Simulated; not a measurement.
A set of 12 reactions (group exchange), with CCSD(T)/CBS values in kJ/mol:

```tsv
reaction	ΔE
`[CH2]1[CH2][AlH]1` + `CCN` → `[CH3][Al]1[CH2][CH2]1` + CH₃NH₂	-38.0
`[SiH3][GeH2][SiH2][GeH2][SiH2][GeH3]` + `C=C[SiH](F)F` → `F[SiH](F)/C=C\[SiH3]` + `[GeH3][SiH2][GeH2][SiH2][GeH3]`	37.5
`C=C(F)C[SiH3]` + `F[Si](F)(S)Cl` → `F[Si](F)([SiH3])Cl` + `C=C(F)CS`	110.8
`O[PH][InH2]` + `[SiH3][SeH]` → `OP[SiH2][SeH]` + `[InH3]`	26.9
`O[SiH](F)N[SiH3]` + CH₄ → `C[SiH](F)N[SiH3]` + H₂O	112.0
`C=C(F)[Te]C` + `BF` → `C[Te]BF` + `C=CF`	-90.2
`C=C(F)B(O)F` + `C[NH][AlH][F]` → `O[B](F)[AlH][F]` + `C=C(F)NC`	163.4
`F[Si]1([SiH3])CS1` + `OCBF` → `OC([SiH3])BF` + `F[SiH]1CS1`	17.1
`C[Si](O)(F)Cl` + `CC(N)S` → `C[Si](C)(O)Cl` + `NC(F)S`	172.7
`[Cl][Mg][Cl]` + `CCC` → `C[CH](C)[Mg][Cl]` + HCl	234.8
`C=N[SiH2][GeH3]` + BH₃ → `B[SiH2][GeH3]` + `C=N`	38.4
`[SiH3][CH2][SbH2]` + `O=CCO` → `O=CC(O)[SiH3]` + `[CH3][SbH2]`	16.3
```

Calculated with an electronic-structure code (gas phase, PBE0-D4/def2-TZVP geometries, no zero-point term in ΔE). CCSD(T)/CBS adds triple-zeta CCSD(T) − MP2 to the extrapolated MP2 energy (def2 sets, frozen cores). This one scheme is used for every species. DFT in def2-TZVPP. B3LYP here is the variant with VWN-RPA as its local correlation; programs differ in this. def2 core potentials past Kr. For Ge, In, Mg, Sb, Se, Te outer-core shells are correlated without core-valence functions, which leaves a few kJ/mol of doubt a bond. Scalar relativity is left out up to krypton. One conformer a species, not always the lowest.

(1) Give the mean, mean absolute and largest difference (level minus CCSD(T)/CBS, kJ/mol) for: PBE-D4, r2SCAN-D4, PBE0-D4, B3LYP-D4, PBE, r2SCAN, B3LYP, HF/def2-TZVPP, MP2/def2-TZVPP, SCS-MP2/def2-TZVPP, CCSD(T)/def2-TZVPP, HF/def2-QZVPP, SCS-MP2/def2-QZVPP, CCSD/CBS(def2). (Estimate.)

The largest T1 diagnostic in the set is 0.015, for `O[PH][InH2]` (customary mark 0.02).

CCSD(T)/CBS is a level of theory with its own doubt, and the functionals carry their triple-zeta basis error, so these figures describe this set and don't rank the functionals.

Results:

(1) Computed: 
```tsv
level	mean	mean absolute	largest
PBE-D4	-9.0	10.9	-26.9
r2SCAN-D4	-2.8	5.9	-16.4
PBE0-D4	-5.3	7.2	-18.7
B3LYP-D4	-2.0	4.2	-14.4
PBE	-9.2	10.7	-27.4
r2SCAN	-2.8	6.2	-16.3
B3LYP	-2.4	5.9	-15.2
HF/def2-TZVPP	6.6	9.0	39.3
MP2/def2-TZVPP	1.8	3.5	9.3
SCS-MP2/def2-TZVPP	2.2	4.0	10.7
CCSD(T)/def2-TZVPP	-0.9	1.6	-3.9
HF/def2-QZVPP	7.1	9.7	41.2
SCS-MP2/def2-QZVPP	2.9	4.7	11.8
CCSD/CBS(def2)	1.2	1.5	5.7
```

Wall times of runs on species here (2 to 20 atoms): PBE-D4/def2-TZVPP single point (48 runs), 0.25 to 4.1 s each on 2 to 6 threads, plus one NVIDIA H100 GPU for 3 of the runs; r2SCAN-D4/def2-TZVPP single point (48 runs), 0.45 to 8 s each on 2 to 6 threads, plus one NVIDIA H100 GPU for 3 of the runs; MP2/def2-QZVPP single point (39 runs), 3.5 to 34 s each on 2 to 6 threads, plus one NVIDIA H100 GPU for 3 of the runs; PBE0-D4/def2-TZVP vibrational analysis (37 runs), 0.8 s to 4.1 min each on 2 to 4 threads. They ran on various AMD EPYC, Arm Neoverse and Intel Xeon processors (where recorded). Some hosts and some GPUs were shared, so the times are rough. The program was a development build.
